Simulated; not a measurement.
An input meant for Zn8S7Cl2 (charge 0, singlet).

```yaml
crystal:
  periodic: [false, false, false]
  atoms:
    - {symbol: S, position_ang: [-0.292967, -3.356834, -2.100846]}
    - {symbol: Zn, position_ang: [-0.503118, -2.860908, 0.021224]}
    - {symbol: Zn, position_ang: [0.926777, -1.530204, -1.936406]}
    - {symbol: S, position_ang: [-0.283690, 0.285036, -0.907792]}
    - {symbol: S, position_ang: [0.719635, -2.192175, 1.854796]}
    - {symbol: Zn, position_ang: [-0.553493, -0.294011, 1.467746]}
    - {symbol: Zn, position_ang: [-2.558487, -0.035287, -0.856430]}
    - {symbol: S, position_ang: [-4.104078, 1.541946, -0.670359]}
    - {symbol: S, position_ang: [-0.945746, 1.895937, 2.234284]}
    - {symbol: Zn, position_ang: [-2.662299, 2.059497, 0.842451]}
    - {symbol: S, position_ang: [3.092467, -0.814386, -1.488070]}
    - {symbol: Zn, position_ang: [2.228910, -0.998011, 0.637856]}
    - {symbol: Zn, position_ang: [2.550095, 1.376715, -1.237143]}
    - {symbol: S, position_ang: [1.831781, 3.402372, -0.967851]}
    - {symbol: Zn, position_ang: [0.646739, 2.309993, 0.561925]}
    - {symbol: Cl, position_ang: [-2.610580, -1.780145, 0.804256]}
    - {symbol: Cl, position_ang: [2.518055, 0.990456, 1.740359]}
basis:
  gaussian: {orbitals: pcseg-2, fitting: {mean_field: def2-universal-jkfit}}
magnetization: {spin_polarized: true, initial_magnetization: 1}
hamiltonian: {xc: {name: r2SCANh}}
output: {forces: true}
```

```sh
$ dft run in.yaml --threads 2 --pin off --events-out ev --progress --plain --max-ram 32768MiB --backend cuda --devices 0, --max-vram 18GiB
```

Output, abridged:

```
Error: a molecule whose nuclei and cores have a total charge of 386 cannot have a net charge of 0 together with 1 unpaired electrons
```

Task: What is wrong with this run?

Result: The number of unpaired electrons doesn't fit the electron count. The program refused the input.

Run time: the calculation behind this (17 atoms in its input) lasted 0.05 s of wall time on one NVIDIA H100 GPU, with 2 threads of AMD EPYC 7R13. The host and GPU were shared, and the program was a development build.
